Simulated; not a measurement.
Reactions of `[OH][Al]([F])[CH2]Cl`.

Program: an electronic-structure code. Geometries: PBE0-D4/def2-TZVP. ΔE: electronic, gas phase. CCSD(T)/CBS adds triple-zeta CCSD(T) − MP2 to the extrapolated MP2 energy (def2 sets, frozen cores). This one scheme is used for every species. Each species was taken in one conformer, which may not be the lowest. Close contacts that the SMILES don't draw, and that count in the energies: Cl···Al 2.59 Å in `[OH][Al]([F])[CH2]Cl`.

Task: Order these by ΔE at CCSD(T)/CBS, lowest first. (Best estimate.)
A. `[OH][Al]([F])[CH2]Cl` + H₂S → `[OH][Al]([F])[SH]` + `CCl`
B. `[OH][Al]([F])[CH2]Cl` + `O[SiH3]` → `[OH][Al]([F])[O][SiH3]` + `CCl`
C. `[OH][Al]([F])[CH2]Cl` + NH₃ → `[NH2][Al]([OH])[F]` + `CCl`
D. `[OH][Al]([F])[CH2]Cl` + H₂O → `[OH][Al]([OH])[F]` + `CCl`

Result: B (-1.63 eV), D (-1.36 eV), A (-1.15 eV), C (-0.91 eV).

Largest T1 diagnostic: 0.012, for `[OH][Al]([OH])[F]`.

Wall-clock times of runs on species here: PBE0-D4/def2-TZVP vibrational analysis (10 runs), 0.8 s to 2.7 min each. They ran on 2 to 4 threads of AMD EPYC 7R13 or Arm Neoverse V2 (where recorded). Some shared hosts; development build.
